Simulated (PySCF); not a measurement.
# Computed data sheet: `n1c(pcc(SC)c1)C`

Compound: C6H8NPS.
Structure used (PBE0-D3(BJ)/def2-SVP), in Å, numbered top down from 1:
```
atom  x, y, z in Å
C1     3.2380    0.7974    0.4578
S2     2.6953   -0.6665   -0.4369
C3     0.9375   -0.5507   -0.4231
C4     0.2340    0.5103    0.1721
N5    -1.0843    0.6405    0.2122
C6    -1.9244   -0.2389   -0.3196
C7    -3.3863    0.0755   -0.1711
P8    -1.4754   -1.7128   -1.1696
C9     0.2459   -1.5905   -1.0505
H10    2.9388    1.7257   -0.0500
H11    2.8784    0.8004    1.4971
H12    4.3353    0.7408    0.4656
H13    0.7904    1.3197    0.6547
H14   -3.6147    1.0425   -0.6463
H15   -4.0241   -0.6988   -0.6205
H16   -3.6438    0.1720    0.8954
H17    0.8343   -2.3969   -1.5045
```

Among its groups: pyridine-type ring nitrogen and sulfide.

From PBE0-D3(BJ)/def2-SVP geometry optimisation, gas phase (PySCF):

```
Rotational constants A, B, C : 2.882, 0.695, 0.564 GHz
```

From B3LYP/def2-SVPD ground state, ΔSCF and vertical TDDFT (core frozen in the response) (PySCF):

```
Dipole moment                                                     : 1.69 D
HOMO energy                                                       : -6.22 eV
LUMO energy                                                       : -1.95 eV
HOMO–LUMO gap                                                     : 4.27 eV
Lowest singlet excitation                                         : 3.61 eV (343 nm, f = 0.006)
Strongest line among the 10 lowest singlet transitions            : S4 at 4.46 eV (278 nm, f = 0.214)
Lowest triplet excitation (Tamm–Dancoff)                          : 2.91 eV
Static isotropic polarisability                                   : 131.0 au
Vertical ionisation energy                                        : 8.04 eV
Vertical electron affinity                                        : 0.15 eV
Electronic spatial extent ⟨r²⟩ about the centre of nuclear charge : 1935 bohr²
```

From PBE0/pcSseg-1 ground state and GIAO shieldings, non-relativistic (PySCF):

```
Lowest Hirshfeld atomic charge                              : -0.15 e on N5
Highest Hirshfeld atomic charge                             : +0.08 e on P8
13C chemical shifts (computed TMS as zero) by class         : 195.6 (C6), 168.6 (C9), 144.4 (C4), 140.7 (C3), 31.0 (C7), 16.7 (C1) ppm
1H chemical shifts (computed TMS as zero) by class          : 8.93 (H17), 8.22 (H13), 2.88 (H14/H15/H16), 2.33 (H10/H11/H12) ppm
Isotropic shieldings of nuclei other than C and H, by class : -110 (N5), 115 (P8), 492 (S2) ppm
Mayer bond orders between heavy atoms                       : C1–S2 1.01, S2–C3 1.07, C3–C4 1.27, C4–N5 1.51, N5–C6 1.42, C6–C7 1.04, C6–P8 1.24, P8–C9 1.34, C9–C3 1.40
```

Monoisotopic mass from the formula: 157.0115 u.

The rotational constants make it an asymmetric top with κ = (2B − A − C)/(A − C) = -0.89, nearer the prolate limit (−1). With B = h/(8π²I), that is 505.379 GHz u Å² over I, the principal moments of inertia are 175.4, 727.0 and 895.9 u Å² (most abundant isotopes); the inertial defect Ic − Ia − Ib is -6.5 u Å² (zero for a rigid planar frame, negative otherwise). No computed singlet falls in the visible range (750 to 380 nm, 1.65 to 3.26 eV); S1 lies 0.35 eV above its blue end. The dipole matches unit charges of opposite sign 0.35 Å apart (1 e·Å = 4.8032 D). The polarisability is 19.41 Å³ as a volume (1 au = 0.148185 Å³), or 1.60 au for each of the 82 electrons. The 10 singlets span 3.61 to 5.84 eV, and their oscillator strengths add up to 0.58. From the two ΔSCF values, the fundamental gap I − A is 7.89 eV and the Mulliken electronegativity (I + A)/2 is 4.10 eV. The ΔSCF ionisation energy exceeds −ε(HOMO) by 1.82 eV with B3LYP.

 NMR classes are plain means over equivalent atoms (diastereotopic ones count apart unless rotation or inversion swaps them), as if these changed places fast; in this geometry the members of some classes differ.

One conformer stands for the species.

Wall-clock times with 17 atoms in the input: PBE0/pcSseg-1 NMR shielding, 46 s; PBE0-D3(BJ)/def2-SVP geometry optimisation, 3.5 min; TDDFT B3LYP/def2-SVPD, 5.5 min. They ran on one thread of Intel Xeon 6975P-C. Each time covers all that its run computed. The hosts were shared with other jobs, which can slow a run.
